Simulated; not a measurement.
Reactions of C$_{2}$H$_{8}$N$_{2}$, SMILES `CCNN`.

Isolated molecules relaxed with PBE0-D4/def2-TZVP; ΔE leaves out vibrations. CBS: MP2 limit from def2 TZ/QZ plus the TZ coupled-cluster correction, frozen cores. This one scheme is used for every species. Double bonds are as drawn, so ΔE can hold a change between cis and trans. Functionals use def2-TZVPP. For Ga outer-core shells are correlated without core-valence functions, which leaves a few kJ/mol of doubt a bond. Scalar relativity is left out up to krypton. One conformer a species, not always the lowest.

```tsv
reaction	LDA (SPW92) (kcal/mol)
`CCNN` + `COC=O` → `CCC(=O)OC` + `NN`	-10.2
`CCNN` + `N/C=C/C=O` → `CN/C=C/C=O` + `CNN`	7.5
`CCNN` + `C[NH][GaH2]` → `C[N](C)[GaH2]` + `CNN`	6.9
`CCNN` + `[OH][AlH][Cl]` → `C[CH2][Al]([OH])[Cl]` + `NN`	-9.2
```

Give the CCSD(T)/CBS values in the same order. (Best estimate.)

The calculation gave: -11.1, 8.2, 7.8, -11.5 kcal/mol.

Largest T1 diagnostic: 0.016, for `N/C=C/C=O`.

Wall-clock times of runs on species here: PBE0-D4/def2-TZVP vibrational analysis (11 runs), 9 s to 3.6 min each. They ran on 2 to 4 threads of various AMD EPYC and Arm Neoverse processors (where recorded), plus one NVIDIA H100 GPU for one of the runs. Some shared hosts and GPUs; development build.
